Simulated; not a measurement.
Calculated with an electronic-structure code (gas phase, PBE0-D4/def2-TZVP geometries, no zero-point term in ΔE). CCSD(T)/CBS is the MP2 limit (def2-TZVPP, def2-QZVPP) plus CCSD(T) − MP2 in def2-TZVPP, frozen cores. This one scheme is used for every species. Functionals use def2-TZVPP. B3LYP here is the variant with VWN-RPA as its local correlation; programs differ in this. HSE06 is defined as in plane-wave codes. Scalar relativity is left out up to krypton. Each species was taken in one conformer, which may not be the lowest.

Consider the ligand exchange at a Zn–O bond: `C[O][Zn][O][SiH3]` + H–F → `C[O][Zn][F]` + `O[SiH3]`.

`C[O][Zn][O][SiH3]`:

```xyz
11

C    -0.580   -2.031   -1.965
O    -0.866   -1.851   -0.604
Zn   -0.547   -0.396    0.331
O    -0.351    0.981    1.401
Si    0.710    2.121    1.858
H     0.492   -1.951   -2.188
H    -1.113   -1.320   -2.609
H    -0.901   -3.038   -2.252
H     0.247    2.746    3.125
H     0.838    3.188    0.823
H     2.071    1.551    2.082
```

H–F:

```xyz
2

F    -0.285   -0.070    0.354
H     0.285    0.070   -0.354
```

`C[O][Zn][F]`:

Cartesian coordinates in Å:
```
C 0.972 0.135 0.405
O 0.186 -0.528 -0.551
Zn -1.545 -0.325 -0.769
F -3.252 -0.215 -1.086
H 0.965 1.225 0.279
H 0.667 -0.089 1.435
H 2.007 -0.204 0.287
```

`O[SiH3]`:

```xyz
6

O    -0.742    0.409   -0.961
Si    0.237   -0.257    0.184
H    -1.110    1.276   -0.786
H     1.440    0.584    0.436
H     0.649   -1.575   -0.351
H    -0.474   -0.437    1.479
```

```tsv
level	ΔE (kJ/mol)	difference from CCSD(T)/CBS
B3LYP-D4	-11.4	-5.8
HSE06-D4	-9.0	-3.4
CAM-B3LYP-D4	-12.1	-6.5
PBE-QIDH	-5.1	0.5
r2SCAN	-13.8	-8.2
PBE0	-12.4	-6.8
B3LYP	-17.3	-11.7
r2SCAN0	-10.1	-4.5
HSE06	-12.2	-6.6
BHLYP	-14.0	-8.4
CCSD/def2-SVP	-1.3	4.3
CCSD(T)/def2-SVP	0.3	5.9
HF/def2-TZVPP	-14.5	-8.9
CCSD/def2-TZVPP	-4.0	1.6
CCSD(T)/def2-TZVPP	-2.3	3.3
MP2/def2-QZVPP	-1.7	3.9
CCSD(T)/CBS	-5.6	0
```

Largest T1 diagnostic among the species: 0.017.

From BLYP to BHLYP (50 % exact exchange), in def2-TZVPP and without D4, ΔE moves by +8.2 kJ/mol. The D4 term adds +5.8 kJ/mol with B3LYP and +3.3 kJ/mol with PBE0; it sums over pairs of atoms, weighted by their polarisabilities, and B3LYP, whose exchange is more repulsive, gets the larger term.

Wall times of runs on species here (2 to 11 atoms): CCSD(T)/def2-SVP single point (2 runs), 0.15 to 0.4 s each on 2 threads; CAM-B3LYP-D4/def2-TZVPP single point (4 runs), 0.2 to 36 s each on 2 threads, plus one NVIDIA H100 GPU for one of the runs; CCSD(T)/def2-TZVPP single point (2 runs), 0.25 to 5.5 s each on 2 threads; PBE0-D4/def2-TZVP vibrational analysis (3 runs), 1.2 to 61 s each on 2 threads, plus one NVIDIA H100 GPU for one of the runs. The processor was AMD EPYC 7R13 (where recorded). Some hosts and some GPUs were shared with other jobs. The program was a development build.
